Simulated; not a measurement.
Stretching the B1–H2 bond in CH7BO (SMILES B.CO) (multiplicity 1 held, fragments rigid). Energies count from the point at 1.208 Å.
Geometry at that point (charge 0, multiplicity 1):
```xyz
10

B     -1.2861    -0.2823    -0.5995
H     -1.7088    -0.7520     0.4302
H     -1.5722     0.8701    -0.7846
H     -1.3685    -1.0016    -1.5600
C      0.7950     0.5093     0.8131
O      0.3680    -0.2163    -0.3603
H      0.3460     0.0755     1.7062
H      0.4384     1.5256     0.6783
H      1.8823     0.4912     0.8649
H      0.6992    -1.1226    -0.3330
```

Signs of static correlation in cc-pVTZ, with CASSCF(2,2), from runs.

| R (Å) | T1 of restricted CCSD | largest double amplitude of restricted CCSD | CASSCF natural occupations |
|---|---|---|---|
| 0.967 | 0.009 | 0.022 | 1.99 0.01 |
| 1.087 | 0.009 | 0.022 | 1.99 0.01 |
| 1.208 | 0.009 | 0.023 | 1.98 0.02 |
| 1.329 | 0.009 | 0.021 | 1.98 0.02 |
| 1.450 | 0.010 | 0.032 | 1.97 0.03 |
| 1.631 | 0.011 | 0.043 | 1.95 0.05 |
| 1.812 | 0.012 | [?] | 1.93 0.07 |
| 2.114 | 0.017 | 0.130 | 1.89 0.11 |
| 2.416 | 0.026 | 0.131 | 1.82 0.18 |
| 2.779 | 0.040 | 0.302 | 1.70 0.30 |
| 3.262 | [?] | 0.470 | 1.48 0.52 |
| 3.866 | 0.108 | 0.754 | 1.25 0.75 |

**Question.** Some entries are withheld; supply them.

**Answer.** 
- 1.812, largest double amplitude of restricted CCSD: 0.051
- 3.262, T1 of restricted CCSD: 0.068

Doubts at one or more of the structures used: a restricted determinant that unrestricted orbitals would lower (R-CCSD(T)/cc-pVTZ); T1 above 0.05 (R-CCSD(T)/cc-pVTZ); other coupled-cluster roots lie near (R-CCSD(T)/cc-pVTZ).
